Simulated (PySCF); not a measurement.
Molecule: SMILES [SiH2](CF)CC[SiH3], C3H11FSi2.

Cartesian coordinates in Å; atom numbers follow the order of the lines, from 1:
```xyz
17

F     2.5594   -2.1591    0.1660
C     2.9546   -0.9002   -0.2520
Si    1.7562    0.3885    0.4695
C    -0.0094   -0.0468   -0.0199
C    -1.0715    0.8820    0.5824
Si   -2.8388    0.4067    0.1152
H     3.9951   -0.7226    0.0735
H     2.9514   -0.8750   -1.3569
H     1.8852    0.3924    1.9595
H     2.1470    1.7391   -0.0490
H    -0.0691   -0.0450   -1.1228
H    -0.1775   -1.0948    0.2846
H    -0.9041    1.9259    0.2640
H    -1.0017    0.8912    1.6844
H    -2.9976    0.4251   -1.3730
H    -3.1468   -0.9744    0.6014
H    -3.8260    1.3589    0.7134
```

Geometry PBE0-D3(BJ)/def2-SVP throughout; GIAO in PySCF 2.14.0 with density-fitted response routines, gas phase, one conformer, non-relativistic; equivalent atoms averaged; functional PBE0.

For orientation, aug-cc-pVDZ gives these absolute shieldings σ: C2 122.3, C4 188.4, C5 189.8, Si3 446.3, Si6 472.3, H9/H10 27.23, H7/H8 26.69, H11/H12 30.41, H13/H14 30.56 ppm.

A run gave: C2 110.2, C4 180.4, C5 181.8, Si3 365.6, Si6 391.7, H9/H10 27.19, H7/H8 26.94, H11/H12 30.58, H13/H14 30.73 ppm (absolute shieldings σ).

Which basis set was used in that run?
A. 6-311+G(2d,p)
B. def2-SVP
C. def2-TZVP
D. cc-pVDZ

Answers

C. Si6 tells them apart best: def2-TZVP gives 391.7, cc-pVDZ gives 474.3, def2-SVP gives 471.3, 6-311+G(2d,p) gives 403.7 ppm.

Wall time of the runs with 17 atoms in the input: PBE0/def2-SVP NMR shielding, 13 s; PBE0/cc-pVDZ NMR shielding, 19 s; PBE0/6-311+G(2d,p) NMR shielding, 28 s; PBE0/def2-TZVP NMR shielding, 33 s; PBE0/aug-cc-pVDZ NMR shielding, 42 s. They ran on one thread (processor not recorded). The times give a sense of scale, and aren't a controlled comparison.
